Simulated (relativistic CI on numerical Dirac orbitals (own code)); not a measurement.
## Slater and spin-orbit integrals, U⁶⁵⁺

Method of calculation: Dirac-Coulomb-Breit CI, orbitals from a KLI potential per configuration, model QED (radiative potential, 1s self-energy scaled to tabulated hydrogen-like ionisation energies), unscaled Slater integrals (own radial code, finite nucleus).

Slater integrals F^k, G^k are unscaled and averaged over j, outside the closed core [Ne]; ζ comes from projecting the Hamiltonian with its Breit term on Σ l·s of the shell.

- 3s²3p⁶3d⁹: ζ(3d) = 610340 cm⁻¹; <r>(3d) = 0.1327, <r^2>(3d) = 0.02045 (bohr units).
- 3s²3p⁵3d¹⁰: ζ(3p) = 5.0077e+06 cm⁻¹; <r>(3p) = 0.1457, <r^2>(3p) = 0.02475 (bohr units).
- 3s²3p⁶3d⁸4s: F^2(3d,3d) = 771290, F^4(3d,3d) = 497830, ζ(3d) = 617090, G^2(3d,4s) = 86172 cm⁻¹; <r>(3d) = 0.1321, <r^2>(3d) = 0.02026, <r>(4s) = 0.2798, <r^2>(4s) = 0.08842 (bohr units).

Question: Give the Racah parameters of the d shell in 3s²3p⁶3d⁸4s.

Answer: B = F²/49 − 5F⁴/441 = 10096 cm⁻¹ and C = 35F⁴/441 = 39510 cm⁻¹.

Averages of the first 10 configurations, taken without configuration mixing, which lowers the lowest level and can move excited configurations by several eV; other configurations of the list can lie among them:

```
Configuration  Parity  States  Average energy above the lowest level (eV)
    3s²3p⁶3d⁹    even      10                                        76.2
   3s²3p⁵3d¹⁰     odd       6                                      1018.2
    3s3p⁶3d¹⁰    even       2                                      1983.8
  3s²3p⁶3d⁸4s    even      90                                      2910.7
  3s²3p⁶3d⁸4p     odd     270                                      3277.0
 3s²3p⁴3d¹⁰4s    even      30                                      4782.0
  3s²3p⁶3d⁸4d    even     450                                      3633.2
  3s²3p⁵3d⁹4s     odd     120                                      3840.9
 3s²3p⁴3d¹⁰4p     odd      90                                      5149.0
  3s²3p⁶3d⁸4f     odd     630                                      3880.4
```

Timing: the run behind this took 0.84 s (wall time) on one thread (processor not recorded).
